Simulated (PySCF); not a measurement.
Isomers of C2H7NSSi2.

All values: PBE0/def2-SVPD (PySCF) at GFN2-xTB geometries, gas phase, one conformer each. Core orbitals are frozen in the response; Δα² is half the sum of the squared differences of the principal polarisabilities.

(1) Rank by HOMO energy, highest first.
A. `[CH3:1][SiH2:2][Si@H:3]([SH:4])[C:5]#[N:6]` with C1–Si2–Si3–S4 60°, Si2–Si3–S4–H -165°
B. `[CH3:1][S:2][SiH2:3][SiH2:4][C:5]#[N:6]` with C1–S2–Si3–Si4 180°, S2–Si3–Si4–C5 -179°
C. `[CH:1]#[C:2][Si@@H:3]([SH:4])[NH:5][SiH3:6]` with C2–Si3–S4–H 177°, C2–Si3–N5–Si6 71°
D. `[N:1]#[C:2][SiH2:3][S:4][CH2:5][SiH3:6]` with C2–Si3–S4–C5 -83°, Si3–S4–C5–Si6 76°

(2) Rank by polarisability anisotropy Δα, lowest first.
A. `[N:1]#[C:2][SiH2:3][S:4][CH2:5][SiH3:6]` with C2–Si3–S4–C5 -83°, Si3–S4–C5–Si6 76°
B. `[CH:1]#[C:2][SiH2:3][S:4][SiH2:5][NH2:6]` with C2–Si3–S4–Si5 -60°, Si3–S4–Si5–N6 -176°, S4–Si5–N6–H -172° and -28°
C. `[CH3:1][S:2][SiH2:3][SiH2:4][C:5]#[N:6]` with C1–S2–Si3–Si4 180°, S2–Si3–Si4–C5 -179°
D. `[CH:1]#[C:2][Si@@H:3]([SH:4])[NH:5][SiH3:6]` with C2–Si3–S4–H 177°, C2–Si3–N5–Si6 71°
E. `[CH3:1][SiH2:2][Si@H:3]([SH:4])[C:5]#[N:6]` with C1–Si2–Si3–S4 60°, Si2–Si3–S4–H -165°
F. `[N:1]#[C:2][SiH2:3][CH2:4][S:5][SiH3:6]` with C2–Si3–C4–S5 180°, Si3–C4–S5–Si6 180°

Answers

(1) B (-7.17 eV), D (-7.31 eV), C (-7.49 eV), A (-7.76 eV).

(2) E (2.45 Å³), A (3.91 Å³), D (4.35 Å³), B (4.72 Å³), F (7.58 Å³), C (7.92 Å³).

All values together:

```tsv
SMILES	μ (D)	HOMO (eV)	LUMO (eV)	α (Å³)	Δα (Å³)
C#C[SiH2]S[SiH2]N	1.80	-7.27	-0.58	15.21	4.72
N#C[SiH2]CS[SiH3]	3.26	-7.29	-0.87	15.27	7.58
CS[SiH2][SiH2]C#N	3.72	-7.17	-1.13	15.65	7.92
C#C[Si@@H](S)N[SiH3]	1.34	-7.49	-0.66	15.14	4.35
N#C[SiH2]SC[SiH3]	3.65	-7.31	-1.09	14.81	3.91
C[SiH2][Si@H](S)C#N	3.28	-7.76	-1.26	15.37	2.45
```

Conformers: `[CH:1]#[C:2][SiH2:3][S:4][SiH2:5][NH2:6]` with C2–Si3–S4–Si5 -60°, Si3–S4–Si5–N6 -176°, S4–Si5–N6–H -172° and -28°; `[N:1]#[C:2][SiH2:3][CH2:4][S:5][SiH3:6]` with C2–Si3–C4–S5 180°, Si3–C4–S5–Si6 180°; `[CH3:1][S:2][SiH2:3][SiH2:4][C:5]#[N:6]` with C1–S2–Si3–Si4 180°, S2–Si3–Si4–C5 -179°; `[CH:1]#[C:2][Si@@H:3]([SH:4])[NH:5][SiH3:6]` with C2–Si3–S4–H 177°, C2–Si3–N5–Si6 71°; `[N:1]#[C:2][SiH2:3][S:4][CH2:5][SiH3:6]` with C2–Si3–S4–C5 -83°, Si3–S4–C5–Si6 76°; `[CH3:1][SiH2:2][Si@H:3]([SH:4])[C:5]#[N:6]` with C1–Si2–Si3–S4 60°, Si2–Si3–S4–H -165°.

Time and hardware: 6 timed runs behind this (TDDFT PBE0/def2-SVPD; inputs of 13 atoms) needed 78 to 96 s of wall time each (median 88 s), on one thread of Intel Xeon at 2.5 GHz. The hosts were shared with other jobs.
